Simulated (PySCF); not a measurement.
Stepwise substitution at one centre (In SiH3-N(CH3)2). Gas-phase values, no solvent. One relaxed conformer stands for each flexible species; it need not be the lowest. Strings in code marks are SMILES.

Calculation: M06-2X/def2-TZVP // B3LYP-D3(BJ)/def2-SVP in PySCF 2.14.0. All candidates: neutral, multiplicity 1. Excitations are Tamm–Dancoff values on a coarser integration grid. The basis has no diffuse functions, so Rydberg states are missing or too high.

The HOMO–LUMO gap is 6.21 eV and the T1 excitation (TDA) is 3.33 eV. The brightest of the four lowest singlets (TDA) is 4.08 eV.

**Question.** Name which member has these values.
A. `C[N](C)[In]([SiH3])[SiH3]` (C–N–In–Si torsion 1°)
B. `C[N](C)[In]([N](C)C)[N](C)C`
C. `C[N](C)[In]([SiH3])[N](C)C` (C–N–In–Si torsion 13°, Si–In–N–C torsion -166°)
D. `[SiH3][In]([SiH3])[SiH3]`

**Answer.** C, `C[N](C)[In]([SiH3])[N](C)C` (C–N–In–Si torsion 13°, Si–In–N–C torsion -166°). The others give `C[N](C)[In]([N](C)C)[N](C)C`: 6.59 eV, 3.35 eV, 4.75 eV; `C[N](C)[In]([SiH3])[SiH3]` (C–N–In–Si torsion 1°): 5.92 eV, 2.95 eV, 4.02 eV; `[SiH3][In]([SiH3])[SiH3]`: 5.85 eV, 2.73 eV, 5.78 eV
